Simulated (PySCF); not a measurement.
PySCF input file for (E)-1,2-dibromo-1-chloroethene (C2HBr2Cl), SMILES C(/Br)=C(\Br)Cl, CAM-B3LYP/def2-TZVP. Coordinates come from a PBE0-D3(BJ)/def2-SVP optimisation.

```python
import numpy as np
from pyscf import gto, scf, dft, lo
from pyscf.data import radii
from pyscf.prop.polarizability import rks as pol

mol = gto.M(
    atom='''
    Cl   -1.83879164   -0.23383048    0.00000000
    C    -0.14538419   -0.46102054    0.00000000
    Br    0.44284195   -2.24697399    0.00000000
    C     0.74950952    0.53382406    0.00000000
    Br    0.29474147    2.33884498    0.00000000
    H     1.81928628    0.32281238    0.00000000
    ''',
    basis='def2-TZVP',
    charge=0,
    spin=0,
    symmetry=True,
    max_memory=1600,
    verbose=4,
)
mf = dft.RKS(mol, xc='cam-b3lyp').density_fit(auxbasis='def2-universal-jkfit')
mf.grids.level = 3
mf.conv_tol = 1e-10
mf.max_cycle = 100
mf.kernel()
mf.analyze()

# [left out here: the lines that compute and print the populations, bond orders and multipoles]
```

Log of the run:

```
[...]
MO #132 (A' #90), energy= 1.83857989874082 occ= 0
MO #133 (A" #43), energy= 1.84823578166875 occ= 0
MO #134 (A' #91), energy= 1.85365528122818 occ= 0
MO #135 (A" #44), energy= 1.86655097468871 occ= 0
MO #136 (A' #92), energy= 1.87823510816862 occ= 0
MO #137 (A" #45), energy= 1.89498438337476 occ= 0
MO #138 (A' #93), energy= 1.90388487044988 occ= 0
MO #139 (A' #94), energy= 1.97915961019737 occ= 0
MO #140 (A' #95), energy= 1.98166867942768 occ= 0
MO #141 (A" #46), energy= 2.00106754651664 occ= 0
MO #142 (A' #96), energy= 2.02684698174229 occ= 0
MO #143 (A' #97), energy= 2.07625195316039 occ= 0
MO #144 (A' #98), energy= 2.13581518714201 occ= 0
MO #145 (A" #47), energy= 2.14019643501351 occ= 0
MO #146 (A' #99), energy= 2.16412283349415 occ= 0
MO #147 (A" #48), energy= 2.2364081931687 occ= 0
MO #148 (A" #49), energy= 2.26055855628991 occ= 0
MO #149 (A' #100), energy= 2.3036843261259 occ= 0
MO #150 (A' #101), energy= 2.33286196595963 occ= 0
MO #151 (A" #50), energy= 2.42879443500636 occ= 0
MO #152 (A' #102), energy= 2.447085564536 occ= 0
MO #153 (A' #103), energy= 2.47731874139457 occ= 0
MO #154 (A' #104), energy= 2.56438337883544 occ= 0
MO #155 (A' #105), energy= 2.60961173322736 occ= 0
MO #156 (A' #106), energy= 2.62097246441247 occ= 0
MO #157 (A" #51), energy= 2.67669724727279 occ= 0
MO #158 (A' #107), energy= 2.80056099692336 occ= 0
MO #159 (A' #108), energy= 2.90927001089096 occ= 0
MO #160 (A" #52), energy= 2.94721083530583 occ= 0
MO #161 (A' #109), energy= 2.97751634668684 occ= 0
MO #162 (A" #53), energy= 3.02692278000709 occ= 0
MO #163 (A' #110), energy= 3.05757996987229 occ= 0
MO #164 (A" #54), energy= 3.10781999062391 occ= 0
MO #165 (A" #55), energy= 3.19311740807741 occ= 0
MO #166 (A' #111), energy= 3.20875242895808 occ= 0
MO #167 (A" #56), energy= 3.2716560686459 occ= 0
MO #168 (A' #112), energy= 3.33350155877634 occ= 0
MO #169 (A" #57), energy= 3.42085048486424 occ= 0
MO #170 (A' #113), energy= 3.4402405491304 occ= 0
MO #171 (A' #114), energy= 3.44961046768836 occ= 0
MO #172 (A" #58), energy= 3.45547186676659 occ= 0
MO #173 (A' #115), energy= 3.52169449784619 occ= 0
MO #174 (A' #116), energy= 3.60259725918906 occ= 0
MO #175 (A' #117), energy= 3.66092754772555 occ= 0
MO #176 (A" #59), energy= 3.75927959935452 occ= 0
MO #177 (A' #118), energy= 3.82545816330962 occ= 0
MO #178 (A" #60), energy= 4.03997101037242 occ= 0
MO #179 (A" #61), energy= 4.04351364847319 occ= 0
MO #180 (A' #119), energy= 4.0631576382994 occ= 0
MO #181 (A' #120), energy= 4.09673751402663 occ= 0
MO #182 (A' #121), energy= 4.12111908956681 occ= 0
MO #183 (A" #62), energy= 4.18002490109493 occ= 0
MO #184 (A" #63), energy= 4.20747379888013 occ= 0
MO #185 (A' #122), energy= 4.24053217342432 occ= 0
MO #186 (A' #123), energy= 4.30275122254558 occ= 0
MO #187 (A" #64), energy= 4.35117447087071 occ= 0
MO #188 (A' #124), energy= 4.37591846914121 occ= 0
MO #189 (A' #125), energy= 4.42634482718638 occ= 0
MO #190 (A' #126), energy= 4.57452447502124 occ= 0
MO #191 (A' #127), energy= 4.66891375100176 occ= 0
MO #192 (A' #128), energy= 4.68481399305168 occ= 0
MO #193 (A' #129), energy= 4.76531735331596 occ= 0
MO #194 (A' #130), energy= 7.66334054628347 occ= 0
MO #195 (A' #131), energy= 7.75830650808359 occ= 0
MO #196 (A" #65), energy= 10.7552340781211 occ= 0
MO #197 (A' #132), energy= 10.814076972093 occ= 0
MO #198 (A' #133), energy= 11.3276800557151 occ= 0
MO #199 (A' #134), energy= 21.8999727031619 occ= 0
MO #200 (A' #135), energy= 22.5720365370196 occ= 0
MO #201 (A' #136), energy= 25.687268506694 occ= 0
 ** Mulliken pop on meta-lowdin orthogonal AOs  **
 ** Mulliken pop  **
pop of  0 Cl 1s           1.99999
pop of  0 Cl 2s           1.99968
pop of  0 Cl 3s           1.85313
pop of  0 Cl 4s           0.00345
pop of  0 Cl 5s           0.00020
pop of  0 Cl 2px          1.99988
pop of  0 Cl 2py          1.99992
pop of  0 Cl 2pz          1.99992
pop of  0 Cl 3px          1.22776
pop of  0 Cl 3py          1.94425
pop of  0 Cl 3pz          1.92224
pop of  0 Cl 4px          0.00569
pop of  0 Cl 4py          0.00280
pop of  0 Cl 4pz          0.00202
pop of  0 Cl 5px          0.00056
pop of  0 Cl 5py          0.00012
pop of  0 Cl 5pz          0.00011
pop of  0 Cl 6px          0.00006
pop of  0 Cl 6py          0.00016
pop of  0 Cl 6pz          0.00007
pop of  0 Cl 3dxy         0.00255
pop of  0 Cl 3dyz         0.00022
pop of  0 Cl 3dz^2        0.00310
pop of  0 Cl 3dxz         0.00475
pop of  0 Cl 3dx2-y2      0.00860
pop of  0 Cl 4dxy         0.00048
pop of  0 Cl 4dyz         0.00002
pop of  0 Cl 4dz^2        0.00002
pop of  0 Cl 4dxz         0.00012
pop of  0 Cl 4dx2-y2      0.00014
pop of  0 Cl 4f-3         0.00028
pop of  0 Cl 4f-2         0.00004
pop of  0 Cl 4f-1         0.00003
pop of  0 Cl 4f+0         0.00012
pop of  0 Cl 4f+1         0.00028
pop of  0 Cl 4f+2         0.00018
pop of  0 Cl 4f+3         0.00043
pop of  1 C 1s            1.99990
pop of  1 C 2s            1.01785
pop of  1 C 3s            0.00518
pop of  1 C 4s            0.00152
pop of  1 C 5s            0.00012
pop of  1 C 2px           0.92277
pop of  1 C 2py           0.96218
pop of  1 C 2pz           1.09803
pop of  1 C 3px           0.00586
pop of  1 C 3py           0.00444
pop of  1 C 3pz           0.00110
pop of  1 C 4px           0.00121
pop of  1 C 4py           0.00175
pop of  1 C 4pz           0.00026
pop of  1 C 3dxy          0.00387
pop of  1 C 3dyz          0.00206
pop of  1 C 3dz^2         0.00354
pop of  1 C 3dxz          0.00265
pop of  1 C 3dx2-y2       0.00324
pop of  1 C 4dxy          0.00015
pop of  1 C 4dyz          0.00012
pop of  1 C 4dz^2         0.00020
pop of  1 C 4dxz          0.00006
pop of  1 C 4dx2-y2       0.00038
pop of  1 C 4f-3          0.00064
pop of  1 C 4f-2          0.00002
pop of  1 C 4f-1          0.00083
pop of  1 C 4f+0          0.00082
pop of  1 C 4f+1          0.00100
pop of  1 C 4f+2          0.00009
pop of  1 C 4f+3          0.00136
pop of  2 Br 1s           1.99997
pop of  2 Br 2s           1.99928
pop of  2 Br 3s           1.99761
pop of  2 Br 4s           1.91225
pop of  2 Br 5s           0.00292
pop of  2 Br 6s           0.00175
pop of  2 Br 2px          1.99998
pop of  2 Br 2py          1.99998
pop of  2 Br 2pz          1.99999
pop of  2 Br 3px          1.99976
pop of  2 Br 3py          1.99962
pop of  2 Br 3pz          1.99978
pop of  2 Br 4px          1.88433
pop of  2 Br 4py          1.21156
pop of  2 Br 4pz          1.94569
pop of  2 Br 5px          0.00276
pop of  2 Br 5py          0.00466
pop of  2 Br 5pz          0.00140
pop of  2 Br 6px          0.00021
pop of  2 Br 6py          0.00056
pop of  2 Br 6pz          0.00015
pop of  2 Br 3dxy         1.99990
pop of  2 Br 3dyz         1.99992
pop of  2 Br 3dz^2        1.99992
pop of  2 Br 3dxz         1.99993
pop of  2 Br 3dx2-y2      1.99990
pop of  2 Br 4dxy         0.00272
pop of  2 Br 4dyz         0.00339
pop of  2 Br 4dz^2        0.00188
pop of  2 Br 4dxz         0.00028
pop of  2 Br 4dx2-y2      0.00416
pop of  2 Br 5dxy         0.00053
pop of  2 Br 5dyz         0.00008
pop of  2 Br 5dz^2        0.00004
pop of  2 Br 5dxz         0.00007
pop of  2 Br 5dx2-y2      0.00033
pop of  2 Br 6dxy         0.00002
pop of  2 Br 6dyz         0.00001
pop of  2 Br 6dz^2        0.00002
pop of  2 Br 6dxz         0.00000
pop of  2 Br 6dx2-y2      0.00003
pop of  2 Br 4f-3         0.00038
pop of  2 Br 4f-2         0.00009
pop of  2 Br 4f-1         0.00030
pop of  2 Br 4f+0         0.00016
pop of  2 Br 4f+1         0.00006
pop of  2 Br 4f+2         0.00019
pop of  2 Br 4f+3         0.00047
pop of  3 C 1s            1.99989
pop of  3 C 2s            1.02993
pop of  3 C 3s            0.00447
pop of  3 C 4s            0.00144
pop of  3 C 5s            0.00013
pop of  3 C 2px           1.11196
pop of  3 C 2py           0.92253
pop of  3 C 2pz           1.07187
pop of  3 C 3px           0.00472
pop of  3 C 3py           0.00536
pop of  3 C 3pz           0.00234
pop of  3 C 4px           0.00092
pop of  3 C 4py           0.00150
pop of  3 C 4pz           0.00014
pop of  3 C 3dxy          0.00342
pop of  3 C 3dyz          0.00196
pop of  3 C 3dz^2         0.00303
pop of  3 C 3dxz          0.00062
pop of  3 C 3dx2-y2       0.00197
pop of  3 C 4dxy          0.00014
pop of  3 C 4dyz          0.00015
pop of  3 C 4dz^2         0.00017
pop of  3 C 4dxz          0.00007
pop of  3 C 4dx2-y2       0.00062
pop of  3 C 4f-3          0.00076
pop of  3 C 4f-2          0.00002
pop of  3 C 4f-1          0.00067
pop of  3 C 4f+0          0.00050
pop of  3 C 4f+1          0.00069
pop of  3 C 4f+2          0.00008
pop of  3 C 4f+3          0.00086
pop of  4 Br 1s           1.99997
pop of  4 Br 2s           1.99928
pop of  4 Br 3s           1.99757
pop of  4 Br 4s           1.90496
pop of  4 Br 5s           0.00297
pop of  4 Br 6s           0.00175
pop of  4 Br 2px          1.99998
pop of  4 Br 2py          1.99998
pop of  4 Br 2pz          1.99999
pop of  4 Br 3px          1.99978
pop of  4 Br 3py          1.99962
pop of  4 Br 3pz          1.99977
pop of  4 Br 4px          1.92973
pop of  4 Br 4py          1.18839
pop of  4 Br 4pz          1.93029
pop of  4 Br 5px          0.00265
pop of  4 Br 5py          0.00495
pop of  4 Br 5pz          0.00164
pop of  4 Br 6px          0.00018
pop of  4 Br 6py          0.00057
pop of  4 Br 6pz          0.00015
pop of  4 Br 3dxy         1.99991
pop of  4 Br 3dyz         1.99991
pop of  4 Br 3dz^2        1.99992
pop of  4 Br 3dxz         1.99993
pop of  4 Br 3dx2-y2      1.99990
pop of  4 Br 4dxy         0.00169
pop of  4 Br 4dyz         0.00351
pop of  4 Br 4dz^2        0.00195
pop of  4 Br 4dxz         0.00029
pop of  4 Br 4dx2-y2      0.00480
pop of  4 Br 5dxy         0.00054
pop of  4 Br 5dyz         0.00004
pop of  4 Br 5dz^2        0.00004
pop of  4 Br 5dxz         0.00001
pop of  4 Br 5dx2-y2      0.00019
pop of  4 Br 6dxy         0.00002
pop of  4 Br 6dyz         0.00001
pop of  4 Br 6dz^2        0.00001
pop of  4 Br 6dxz         0.00000
pop of  4 Br 6dx2-y2      0.00001
pop of  4 Br 4f-3         0.00042
pop of  4 Br 4f-2         0.00006
pop of  4 Br 4f-1         0.00031
pop of  4 Br 4f+0         0.00015
pop of  4 Br 4f+1         0.00003
pop of  4 Br 4f+2         0.00020
pop of  4 Br 4f+3         0.00034
pop of  5 H 1s            0.83275
pop of  5 H 2s            0.00591
pop of  5 H 3s            0.00320
pop of  5 H 2px           0.00086
pop of  5 H 2py           0.00024
pop of  5 H 2pz           0.00016
 [note: PySCF takes these on meta-Lowdin orbitals]
 ** Mulliken atomic charges  **
charge of    0Cl =      0.01665
charge of    1C =     -0.04321
charge of    2Br =      0.02098
charge of    3C =     -0.17291
charge of    4Br =      0.02162
charge of    5H =      0.15687
Dipole moment(X, Y, Z, Debye):  0.79072, -0.13856,  0.00000
Mulliken charges [-0.0155 -0.0128  0.0003 -0.1572  0.0094  0.1758] spin [0. 0. 0. 0. 0. 0.]
lowdin charges [ 0.439  -0.8005  0.3616 -0.4975  0.3572  0.1403] spin [0. 0. 0. 0. 0. 0.]
meta_lowdin charges [ 0.0167 -0.0432  0.021  -0.1729  0.0216  0.1569] spin [0. 0. 0. 0. 0. 0.]
IAO charges [ 0.0388 -0.1071  0.0625 -0.2463  0.0648  0.1874] spin [0. 0. 0. 0. 0. 0.]
bond order Cl1-C2: Mayer 1.204, Wiberg (Lowdin) 1.765
bond order Cl1-Br3: Mayer 0.034, Wiberg (Lowdin) 0.127
bond order C2-Br3: Mayer 1.120, Wiberg (Lowdin) 1.627
bond order Cl1-C4: Mayer 0.044, Wiberg (Lowdin) 0.219
bond order C2-C4: Mayer 1.786, Wiberg (Lowdin) 2.088
bond order Br3-C4: Mayer 0.048, Wiberg (Lowdin) 0.245
bond order C2-Br5: Mayer 0.049, Wiberg (Lowdin) 0.237
bond order C4-Br5: Mayer 1.159, Wiberg (Lowdin) 1.683
bond order C2-H6: Mayer -0.014, Wiberg (Lowdin) 0.119
bond order C4-H6: Mayer 0.941, Wiberg (Lowdin) 0.856
dipole / D [ 0.7907 -0.1386  0.    ] traceless quadrupole (Buckingham) / D A [[ 2.638  -1.2748  0.    ]
 [-1.2748  0.1096  0.    ]
 [ 0.      0.     -2.7476]]
ESP charges [ 0.0091  0.0055 -0.0137 -0.1918 -0.0063  0.1972]
Isotropic polarizability 75.3227858639
Polarizability anisotropy 53.3131426857
```

Self-consistency was reached.
